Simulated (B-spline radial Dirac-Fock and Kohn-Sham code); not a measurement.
# X-ray lines that fill the 2s vacancy in Rf²⁺

System: the Rf²⁺ ion, configuration [Rn] 5f14 7s2 (predicted ground configuration).

Method: one-electron (LDA, Dirac) transition rates at Dirac-Fock energies. Computed with a radial B-spline solver.

| line | multipole | energy (eV) | rate (s⁻¹) | share (%) |
| --- | --- | --- | --- | --- |
| L1-L3 | E1 | 8105.5 | 7.93e+14 | 11.1 |
| Lβ4 (L1-M2) | E1 | 23245.9 | 2.64e+15 | 37.0 |
| Lβ3 (L1-M3) | E1 | 24946.0 | 1.53e+15 | 21.5 |
| L1-M4 | E2 | 25648.6 | 1.58e+14 | 2.21 |
| L1-M5 | E2 | 25961.2 | 2.32e+14 | 3.26 |
| Lγ2 (L1-N2) | E1 | 28924.5 | 7.35e+14 | 10.3 |
| Lγ3 (L1-N3) | E1 | 29397.7 | 5.34e+14 | 7.49 |
| L1-N4 | E2 | 29734.8 | 2.96e+13 | 0.415 |
| L1-N5 | E2 | 29816.8 | 4.79e+13 | 0.671 |
| L1-N6 | E3 | 30261.8 | 7.95e+11 | 0.0111 |
| L1-N7 | E3 | 30284.4 | 9.51e+11 | 0.0133 |
| L1-O2 | E1 | 30523.7 | 2.02e+14 | 2.83 |
| Lγ4 (L1-O3) | E1 | 30648.0 | 1.51e+14 | 2.11 |
| L1-O4 | E2 | 30784.9 | 6.31e+12 | 0.0884 |
| L1-O5 | E2 | 30803.3 | 1.03e+13 | 0.145 |
| L1-P2 | E1 | 30927.5 | 3.69e+13 | 0.517 |
| L1-P3 | E1 | 30949.5 | 2.46e+13 | 0.345 |

The listed lines hold 100.0 % of the radiative rate. The radiative width is 4.70 eV in the length form and 4.74 eV in the velocity form; the two differ because the transition energies are not eigenvalue differences of the potential that gave the orbitals.
